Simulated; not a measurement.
Reactions of C$_{2}$H$_{7}$ClGe (`[CH3][GeH2][CH2]Cl`).

Isolated molecules relaxed with PBE0-D4/def2-TZVP; ΔE leaves out vibrations. CBS: MP2 limit from def2 TZ/QZ plus the TZ coupled-cluster correction, frozen cores. This one scheme is used for every species. DFT in def2-TZVPP. B3LYP here is the variant with VWN-RPA as its local correlation; programs differ in this. Triplets are unrestricted, without spin–orbit coupling. For Ge, Se outer-core shells are correlated without core-valence functions, which leaves a few kJ/mol of doubt a bond. Scalar relativity is left out up to krypton. One conformer a species, not always the lowest.

```
                                                                         reaction  ωB97X-V (kJ/mol)  B3LYP-D4 (kJ/mol)  CCSD/CBS(def2) (kJ/mol)  PBE0-D4 (kJ/mol)  CCSD(T)/CBS(def2) (kJ/mol)
                       `[CH3][GeH2][CH2]Cl` → `Cl[CH2][GeH3]` + `[CH2]` (triplet)               478                461                      459               466                         471
                            `[CH3][GeH2][CH2]Cl` + H–F → `[F][GeH2][CH2]Cl` + CH₄               -79                -79                      -68               -68                         -65
                         `[CH3][GeH2][CH2]Cl` + H₂Se → `Cl[CH2][GeH2][SeH]` + CH₄               -72                -78                      -73               -78                         -73
                                `[CH3][GeH2][CH2]Cl` + H₂ → `[CH3][GeH3]` + `CCl`               -40                -39                      -39               -39                         -34
                             `[CH3][GeH2][CH2]Cl` + H₂ → `[CH3][GeH2][CH3]` + HCl               -91                -90                      -96               -92                         -91
`[CH3][GeH2][CH2]Cl` + `N#C[Si](F)(F)Cl` → `[F][GeH2][CH2]Cl` + `C[Si](F)(Cl)C#N`                51                 53                       63                53                          63
      `[CH3][GeH2][CH2]Cl` + `C[SiH](S)CS` → `[CH3][GeH2][CH2]S` + `C[SiH](S)CCl`                 0                  1                        0                 0                           0
                           `[CH3][GeH2][CH2]Cl` + H₂S → `[CH3][GeH2][CH2]S` + HCl               -14                -14                      -16               -17                         -17
                          `[CH3][GeH2][CH2]Cl` + NH₃ → `[NH2][GeH2][CH2]Cl` + CH₄               -20                -21                      -18               -17                         -17
              `[CH3][GeH2][CH2]Cl` + `CN[SiH3]` → `CN(C)[SiH3]` + `Cl[CH2][GeH3]`                58                 57                       63                59                          63
```

Largest T1 diagnostic: 0.012, for `N#C[Si](F)(F)Cl`.

Wall times of runs on species here (2 to 13 atoms): PBE0-D4/def2-TZVPP single point (23 runs), 0.05 to 5.5 s each on 2 to 4 threads; B3LYP-D4/def2-TZVPP single point (23 runs), 0.1 to 9 s each on 2 to 4 threads; wB97X-V/def2-TZVPP single point (23 runs), 0.15 to 13 s each on 2 to 4 threads; PBE0-D4/def2-TZVP vibrational analysis (16 runs), 0.15 s to 4.2 min each on 2 to 4 threads, plus one NVIDIA H100 GPU for one of the runs; PBE0-D4/def2-TZVP relaxation (23 runs), 0.15 to 57 s each on 2 to 4 threads, plus one NVIDIA H100 GPU for one of the runs; CCSD(T)/def2-TZVPP single point (23 runs), 0.1 s to 5.3 min each on 2 to 4 threads, plus one NVIDIA H100 GPU for 2 of the runs. They ran on various AMD EPYC, Arm Neoverse and Intel Xeon processors (where recorded). Some hosts and some GPUs were shared, so the times are rough. The program was a development build.
